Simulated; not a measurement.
Positional isomers: pyridine boryl. All species are isolated molecules in the gas phase. One relaxed conformer stands for each flexible species; it need not be the lowest. Strings in code marks are SMILES.

Quantity: electronic energy of isomers of C5H6BN relative to `Bc1cccnc1`, in kcal/mol. The restricted reference of `Bc1ccccn1` and `Bc1cccnc1` is unstable towards unrestricted orbitals.

Case: `Bc1ccccn1`. Geometry of `c1ccnc(c1)B` (neutral, multiplicity 1, Å):

```xyz
13

B      2.4413     0.1354     0.0120
C      0.8885     0.1394     0.0073
C      0.1564    -1.0657    -0.0327
C     -1.2398    -1.0361    -0.0365
C     -1.8695     0.2057     0.0004
C     -1.0733     1.3628     0.0393
N      0.2528     1.3415     0.0429
H      3.0505     1.1717     0.0449
H      3.0318    -0.9179    -0.0176
H      0.6931    -2.0167    -0.0607
H     -1.8225    -1.9602    -0.0675
H     -2.9590     0.2897    -0.0007
H     -1.5502     2.3504     0.0688
```

Estimate the electronic energy of isomers of C5H6BN relative to `Bc1cccnc1` that frozen-core MP2/cc-pVTZ // B3LYP-D3(BJ)/def2-SVP returns for this input.

3.09 kcal/mol.
